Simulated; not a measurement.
Reaction (redistribution): `O=C[SiH2][SnH2][OH]` + `[F][Ga]([Cl])[GeH3]` → `[OH][SnH2][SiH2]Cl` + `O=[CH][Ga]([F])[GeH3]`

Gas-phase electronic energies from the program, PBE0-D4/def2-TZVP geometries. CBS: MP2 limit from def2 TZ/QZ plus the TZ coupled-cluster correction, frozen cores. DFT in def2-TZVPP. def2 core potentials past Kr. For Ga, Ge, Sn outer-core shells are correlated without core-valence functions, which leaves a few kJ/mol of doubt a bond. Scalar relativity is left out up to krypton. Each species was taken in one conformer, which may not be the lowest.

```json
{"species": "`O=C[SiH2][SnH2][OH]`", "PBE0 energy (Eh)": "-695.69940"}
{"species": "`[F][Ga]([Cl])[GeH3]`", "PBE0 energy (Eh)": "-4563.11070"}
{"species": "`[OH][SnH2][SiH2]Cl`", "PBE0 energy (Eh)": "-1041.98248"}
{"species": "`O=[CH][Ga]([F])[GeH3]`", "PBE0 energy (Eh)": "-4216.80894"}
```

(1) Work out ΔE.

Largest T1 diagnostic among the species: 0.015.

## Answers

(1) ΔE = (-1041.98248) + (-4216.80894) − (-695.69940) − (-4563.11070) = 0.01868 Eh = +49.0 kJ/mol. CCSD(T)/CBS gives +50.7 kJ/mol.

From PBE to PBE0 (25 % exact exchange), in def2-TZVPP and without D4, ΔE moves by +4.0 kJ/mol. The D4 term adds +3.2 kJ/mol with B3LYP and +1.7 kJ/mol with PBE0; it sums over pairs of atoms, weighted by their polarisabilities, and B3LYP, whose exchange is more repulsive, gets the larger term.

B3LYP here is the variant with VWN-RPA as its local correlation; programs differ in this.

Wall times of runs on species here (7 to 11 atoms): PBE0-D4/def2-TZVPP single point (4 runs), 1.6 to 4.9 s each; PBE0-D4/def2-TZVP relaxation (4 runs), 32 to 84 s each; PBE0-D4/def2-TZVP vibrational analysis (3 runs), 68 s to 2.8 min each; CCSD(T)/def2-TZVPP single point (4 runs), 92 s to 4.6 min each. They ran on 4 threads of various AMD EPYC and Arm Neoverse processors (where recorded). Some hosts were shared with other jobs. The program was a development build.
